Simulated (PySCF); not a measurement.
PySCF input for C₃H₂ClF₃, SMILES F/C=C(/Cl)C(F)F, B3LYP/def2-TZVP. The structure is a stationary point at B3LYP-D3(BJ)/def2-SVP. Other conformers were not sampled.

```python
import numpy as np
from pyscf import gto, scf, dft, lo
from pyscf.data import radii
from pyscf.prop.polarizability import rks as pol

mol = gto.M(
    atom='''
    F     0.87810310   -2.12135453    0.38986290
    C     1.22927855   -0.84467210    0.33127846
    C     0.39831870    0.13670054   -0.03782685
    Cl    0.98648154    1.77640884   -0.05478134
    C    -1.04853167    0.00983051   -0.44247316
    F    -1.39220505   -1.28357622   -0.62858661
    F    -1.84957559    0.52493941    0.52665133
    H     2.27066201   -0.65967922    0.60922684
    H    -1.24214383    0.56949734   -1.37516334
    ''',
    basis='def2-TZVP',
    charge=0,
    spin=0,
    max_memory=1600,
    verbose=4,
)
mf = dft.RKS(mol, xc='b3lyp').density_fit(auxbasis='def2-universal-jkfit')
mf.grids.level = 3
mf.conv_tol = 1e-10
mf.max_cycle = 100
mf.kernel()
mf.analyze()

# [left out here: the lines that compute and print the populations, bond orders and multipoles]
```

Program output:

```
PySCF version 2.14.0

[INPUT] verbose = 4
[INPUT] num. atoms = 9
[INPUT] num. electrons = 64
[INPUT] charge = 0
[INPUT] spin (= nelec alpha-beta = 2S) = 0
[INPUT] symmetry False subgroup None
[INPUT] Mole.unit = angstrom
[INPUT] Symbol           X                Y                Z      unit          X                Y                Z       unit  Magmom
[INPUT]  1 F      0.878103100000  -2.121354530000   0.389862900000 AA    1.659374368132  -4.008779074805   0.736734107129 Bohr   0.0
[INPUT]  2 C      1.229278550000  -0.844672100000   0.331278460000 AA    2.322999790302  -1.596198934061   0.626025560368 Bohr   0.0
[INPUT]  3 C      0.398318700000   0.136700540000  -0.037826850000 AA    0.752713253293   0.258326581680  -0.071482386655 Bohr   0.0
[INPUT]  4 Cl     0.986481540000   1.776408840000  -0.054781340000 AA    1.864179937539   3.356926192856  -0.103521729337 Bohr   0.0
[INPUT]  5 C     -1.048531670000   0.009830510000  -0.442473160000 AA   -1.981437689233   0.018576971565  -0.836153089871 Bohr   0.0
[INPUT]  6 F     -1.392205050000  -1.283576220000  -0.628586610000 AA   -2.630886253736  -2.425607515804  -1.187856538469 Bohr   0.0
[INPUT]  7 F     -1.849575590000   0.524939410000   0.526651330000 AA   -3.495191311781   0.991991716891   0.995226776838 Bohr   0.0
[INPUT]  8 H      2.270662010000  -0.659679220000   0.609226840000 AA    4.290929320354  -1.246613055867   1.151271875334 Bohr   0.0
[INPUT]  9 H     -1.242143830000   0.569497340000  -1.375163340000 AA   -2.347311646018   1.076194001268  -2.598682089142 Bohr   0.0

nuclear repulsion = 375.544139722496
number of shells = 87
number of NR pGTOs = 355
number of NR cGTOs = 235
basis = def2-TZVP
ecp = {}


[settings echo left out]
init E= -876.323695611784
  HOMO = -0.268042662756102  LUMO = -0.0582577143672364  gap/eV = 5.70854
cycle= 1 E= -875.307591229373  delta_E= 1.02  |g|= 0.836  |ddm|=  2.6
  HOMO = -0.28226130316293  LUMO = -0.0688288443755914  gap/eV = 5.80779
[...]
MO #215 energy= 8.38154130027224   occ= 0
MO #216 energy= 8.41569433950739   occ= 0
MO #217 energy= 8.69242800421215   occ= 0
MO #218 energy= 8.7262261001414    occ= 0
MO #219 energy= 8.77471913928735   occ= 0
MO #220 energy= 8.82698666667693   occ= 0
MO #221 energy= 8.84615293934739   occ= 0
MO #222 energy= 8.9225692570381    occ= 0
MO #223 energy= 8.94866646957392   occ= 0
MO #224 energy= 8.96529656833076   occ= 0
MO #225 energy= 8.9985731594527    occ= 0
MO #226 energy= 10.6844044403503   occ= 0
MO #227 energy= 10.7455105852119   occ= 0
MO #228 energy= 11.2613803988331   occ= 0
MO #229 energy= 22.1160298987943   occ= 0
MO #230 energy= 22.4950639459087   occ= 0
MO #231 energy= 22.7320579636578   occ= 0
MO #232 energy= 25.5498674919188   occ= 0
MO #233 energy= 57.0660369237917   occ= 0
MO #234 energy= 57.0831206516785   occ= 0
MO #235 energy= 57.1443355191662   occ= 0
 ** Mulliken pop on meta-lowdin orthogonal AOs  **
 ** Mulliken pop  **
pop of  0 F 1s            1.99996
pop of  0 F 2s            1.82066
pop of  0 F 3s            0.00427
pop of  0 F 4s            0.00066
pop of  0 F 5s            0.00002
pop of  0 F 2px           1.92611
pop of  0 F 2py           1.55981
pop of  0 F 2pz           1.90302
pop of  0 F 3px           0.00378
pop of  0 F 3py           0.00161
pop of  0 F 3pz           0.00204
pop of  0 F 4px           0.00015
pop of  0 F 4py           0.00014
pop of  0 F 4pz           0.00017
pop of  0 F 3dxy          0.00186
pop of  0 F 3dyz          0.00147
pop of  0 F 3dz^2         0.00124
pop of  0 F 3dxz          0.00013
pop of  0 F 3dx2-y2       0.00308
pop of  0 F 4dxy          0.00019
pop of  0 F 4dyz          0.00011
pop of  0 F 4dz^2         0.00015
pop of  0 F 4dxz          0.00001
pop of  0 F 4dx2-y2       0.00033
pop of  0 F 4f-3          0.00012
pop of  0 F 4f-2          0.00001
pop of  0 F 4f-1          0.00009
pop of  0 F 4f+0          0.00003
pop of  0 F 4f+1          0.00001
pop of  0 F 4f+2          0.00004
pop of  0 F 4f+3          0.00011
pop of  1 C 1s            1.99989
pop of  1 C 2s            0.95678
pop of  1 C 3s            0.00726
pop of  1 C 4s            0.00093
pop of  1 C 5s            0.00018
pop of  1 C 2px           1.07558
pop of  1 C 2py           0.73075
pop of  1 C 2pz           0.99977
pop of  1 C 3px           0.00738
pop of  1 C 3py           0.01361
pop of  1 C 3pz           0.00187
pop of  1 C 4px           0.00106
pop of  1 C 4py           0.00087
pop of  1 C 4pz           0.00026
pop of  1 C 3dxy          0.00446
pop of  1 C 3dyz          0.00404
pop of  1 C 3dz^2         0.00168
pop of  1 C 3dxz          0.00107
pop of  1 C 3dx2-y2       0.00180
pop of  1 C 4dxy          0.00011
pop of  1 C 4dyz          0.00006
pop of  1 C 4dz^2         0.00010
pop of  1 C 4dxz          0.00016
pop of  1 C 4dx2-y2       0.00089
pop of  1 C 4f-3          0.00054
pop of  1 C 4f-2          0.00023
pop of  1 C 4f-1          0.00042
pop of  1 C 4f+0          0.00056
pop of  1 C 4f+1          0.00044
pop of  1 C 4f+2          0.00036
pop of  1 C 4f+3          0.00084
pop of  2 C 1s            1.99989
pop of  2 C 2s            0.98898
pop of  2 C 3s            0.00548
pop of  2 C 4s            0.00091
pop of  2 C 5s            0.00011
pop of  2 C 2px           1.02141
pop of  2 C 2py           0.91020
pop of  2 C 2pz           1.11407
pop of  2 C 3px           0.00522
pop of  2 C 3py           0.00689
pop of  2 C 3pz           0.00336
pop of  2 C 4px           0.00080
pop of  2 C 4py           0.00160
pop of  2 C 4pz           0.00036
pop of  2 C 3dxy          0.00265
pop of  2 C 3dyz          0.00225
pop of  2 C 3dz^2         0.00244
pop of  2 C 3dxz          0.00143
pop of  2 C 3dx2-y2       0.00206
pop of  2 C 4dxy          0.00047
pop of  2 C 4dyz          0.00019
pop of  2 C 4dz^2         0.00021
pop of  2 C 4dxz          0.00034
pop of  2 C 4dx2-y2       0.00054
pop of  2 C 4f-3          0.00050
pop of  2 C 4f-2          0.00036
pop of  2 C 4f-1          0.00071
pop of  2 C 4f+0          0.00073
pop of  2 C 4f+1          0.00068
pop of  2 C 4f+2          0.00032
pop of  2 C 4f+3          0.00113
pop of  3 Cl 1s           1.99999
pop of  3 Cl 2s           1.99968
pop of  3 Cl 3s           1.86669
pop of  3 Cl 4s           0.00305
pop of  3 Cl 5s           0.00019
pop of  3 Cl 2px          1.99992
pop of  3 Cl 2py          1.99989
pop of  3 Cl 2pz          1.99993
pop of  3 Cl 3px          1.88160
pop of  3 Cl 3py          1.30308
pop of  3 Cl 3pz          1.94416
pop of  3 Cl 4px          0.00314
pop of  3 Cl 4py          0.00482
pop of  3 Cl 4pz          0.00157
pop of  3 Cl 5px          0.00016
pop of  3 Cl 5py          0.00039
pop of  3 Cl 5pz          0.00012
pop of  3 Cl 6px          0.00019
pop of  3 Cl 6py          0.00008
pop of  3 Cl 6pz          0.00008
pop of  3 Cl 3dxy         0.00440
pop of  3 Cl 3dyz         0.00491
pop of  3 Cl 3dz^2        0.00281
pop of  3 Cl 3dxz         0.00041
pop of  3 Cl 3dx2-y2      0.00545
pop of  3 Cl 4dxy         0.00034
pop of  3 Cl 4dyz         0.00008
pop of  3 Cl 4dz^2        0.00002
pop of  3 Cl 4dxz         0.00005
pop of  3 Cl 4dx2-y2      0.00027
pop of  3 Cl 4f-3         0.00024
pop of  3 Cl 4f-2         0.00007
pop of  3 Cl 4f-1         0.00024
pop of  3 Cl 4f+0         0.00010
pop of  3 Cl 4f+1         0.00005
pop of  3 Cl 4f+2         0.00010
pop of  3 Cl 4f+3         0.00032
pop of  4 C 1s            1.99990
pop of  4 C 2s            0.93686
pop of  4 C 3s            0.00831
pop of  4 C 4s            0.00068
pop of  4 C 5s            0.00012
pop of  4 C 2px           0.88298
pop of  4 C 2py           0.72052
pop of  4 C 2pz           0.92547
pop of  4 C 3px           0.01109
pop of  4 C 3py           0.01313
pop of  4 C 3pz           0.01072
pop of  4 C 4px           0.00051
pop of  4 C 4py           0.00069
pop of  4 C 4pz           0.00053
pop of  4 C 3dxy          0.00318
pop of  4 C 3dyz          0.00549
pop of  4 C 3dz^2         0.00439
pop of  4 C 3dxz          0.00266
pop of  4 C 3dx2-y2       0.00467
pop of  4 C 4dxy          0.00065
pop of  4 C 4dyz          0.00018
pop of  4 C 4dz^2         0.00013
pop of  4 C 4dxz          0.00032
pop of  4 C 4dx2-y2       0.00028
pop of  4 C 4f-3          0.00035
pop of  4 C 4f-2          0.00015
pop of  4 C 4f-1          0.00073
pop of  4 C 4f+0          0.00028
pop of  4 C 4f+1          0.00034
pop of  4 C 4f+2          0.00065
pop of  4 C 4f+3          0.00054
pop of  5 F 1s            1.99996
pop of  5 F 2s            1.83806
pop of  5 F 3s            0.00467
pop of  5 F 4s            0.00076
pop of  5 F 5s            0.00004
pop of  5 F 2px           1.91288
pop of  5 F 2py           1.56750
pop of  5 F 2pz           1.93991
pop of  5 F 3px           0.00308
pop of  5 F 3py           0.00179
pop of  5 F 3pz           0.00331
pop of  5 F 4px           0.00017
pop of  5 F 4py           0.00027
pop of  5 F 4pz           0.00012
pop of  5 F 3dxy          0.00190
pop of  5 F 3dyz          0.00147
pop of  5 F 3dz^2         0.00117
pop of  5 F 3dxz          0.00019
pop of  5 F 3dx2-y2       0.00283
pop of  5 F 4dxy          0.00021
pop of  5 F 4dyz          0.00016
pop of  5 F 4dz^2         0.00015
pop of  5 F 4dxz          0.00003
pop of  5 F 4dx2-y2       0.00030
pop of  5 F 4f-3          0.00011
pop of  5 F 4f-2          0.00002
pop of  5 F 4f-1          0.00008
pop of  5 F 4f+0          0.00003
pop of  5 F 4f+1          0.00001
pop of  5 F 4f+2          0.00004
pop of  5 F 4f+3          0.00010
pop of  6 F 1s            1.99996
pop of  6 F 2s            1.84348
pop of  6 F 3s            0.00483
pop of  6 F 4s            0.00069
pop of  6 F 5s            0.00003
pop of  6 F 2px           1.79980
pop of  6 F 2py           1.88374
pop of  6 F 2pz           1.74136
pop of  6 F 3px           0.00257
pop of  6 F 3py           0.00296
pop of  6 F 3pz           0.00272
pop of  6 F 4px           0.00016
pop of  6 F 4py           0.00016
pop of  6 F 4pz           0.00021
pop of  6 F 3dxy          0.00113
pop of  6 F 3dyz          0.00155
pop of  6 F 3dz^2         0.00125
pop of  6 F 3dxz          0.00256
pop of  6 F 3dx2-y2       0.00081
pop of  6 F 4dxy          0.00013
pop of  6 F 4dyz          0.00018
pop of  6 F 4dz^2         0.00013
pop of  6 F 4dxz          0.00028
pop of  6 F 4dx2-y2       0.00010
pop of  6 F 4f-3          0.00003
pop of  6 F 4f-2          0.00011
pop of  6 F 4f-1          0.00004
pop of  6 F 4f+0          0.00004
pop of  6 F 4f+1          0.00009
pop of  6 F 4f+2          0.00006
pop of  6 F 4f+3          0.00002
pop of  7 H 1s            0.84953
pop of  7 H 2s            0.00722
pop of  7 H 3s            0.00359
pop of  7 H 2px           0.00096
pop of  7 H 2py           0.00036
pop of  7 H 2pz           0.00024
pop of  8 H 1s            0.86624
pop of  8 H 2s            0.00704
pop of  8 H 3s            0.00365
pop of  8 H 2px           0.00035
pop of  8 H 2py           0.00063
pop of  8 H 2pz           0.00104
 [note: PySCF takes these on meta-Lowdin orbitals]
 ** Mulliken atomic charges  **
charge of    0F =     -0.23137
charge of    1C =      0.18608
charge of    2C =     -0.07630
charge of    3Cl =     -0.02856
charge of    4C =      0.46351
charge of    5F =     -0.28132
charge of    6F =     -0.29119
charge of    7H =      0.13809
charge of    8H =      0.12105
Dipole moment(X, Y, Z, Debye):  1.65675,  0.63700, -0.73245
Mulliken charges [-0.1645  0.0715  0.0196 -0.0864  0.3312 -0.19   -0.1968  0.1336  0.0817] spin [0. 0. 0. 0. 0. 0. 0. 0. 0.]
lowdin charges [ 0.2051 -0.2724 -0.4625  0.4127 -0.4711  0.1696  0.1524  0.1358  0.1304] spin [0. 0. 0. 0. 0. 0. 0. 0. 0.]
meta_lowdin charges [-0.2314  0.1861 -0.0763 -0.0286  0.4635 -0.2813 -0.2912  0.1381  0.121 ] spin [0. 0. 0. 0. 0. 0. 0. 0. 0.]
IAO charges [-0.2423  0.1714 -0.1073 -0.0046  0.461  -0.2935 -0.3039  0.1687  0.1506] spin [0. 0. 0. 0. 0. 0. 0. 0. 0.]
bond order F1-C2: Mayer 1.096, Wiberg (Lowdin) 1.801
bond order F1-C3: Mayer 0.002, Wiberg (Lowdin) 0.173
bond order C2-C3: Mayer 1.773, Wiberg (Lowdin) 1.990
bond order C2-Cl4: Mayer 0.101, Wiberg (Lowdin) 0.239
bond order C3-Cl4: Mayer 1.030, Wiberg (Lowdin) 1.633
bond order C2-C5: Mayer 0.041, Wiberg (Lowdin) 0.210
bond order C3-C5: Mayer 0.933, Wiberg (Lowdin) 1.174
bond order Cl4-C5: Mayer 0.046, Wiberg (Lowdin) 0.146
bond order C3-F6: Mayer -0.016, Wiberg (Lowdin) 0.108
bond order C5-F6: Mayer 1.094, Wiberg (Lowdin) 1.741
bond order C3-F7: Mayer -0.007, Wiberg (Lowdin) 0.115
bond order C5-F7: Mayer 1.070, Wiberg (Lowdin) 1.721
bond order C2-H8: Mayer 0.986, Wiberg (Lowdin) 0.865
bond order C3-H8: Mayer -0.040, Wiberg (Lowdin) 0.115
bond order C5-H9: Mayer 0.979, Wiberg (Lowdin) 0.859
dipole / D [ 1.6568  0.637  -0.7324] traceless quadrupole (Buckingham) / D A [[ 2.2762 -2.3569  3.977 ]
 [-2.3569 -4.3083 -1.9592]
 [ 3.977  -1.9592  2.0321]]
ESP charges [-0.1207  0.1526 -0.2074 -0.051   0.4473 -0.2003 -0.2056  0.1242  0.0608]
Isotropic polarizability 49.9394765005
Polarizability anisotropy 22.3905959751
 [note: both in bohr³. PySCF takes this anisotropy from the diagonal elements alone, in the input axes; the off-diagonal ones (xy -1.91, xz 4.00, yz -3.37) are left out, so the rotation-invariant anisotropy is larger]
```

The calculation finished and met its thresholds.
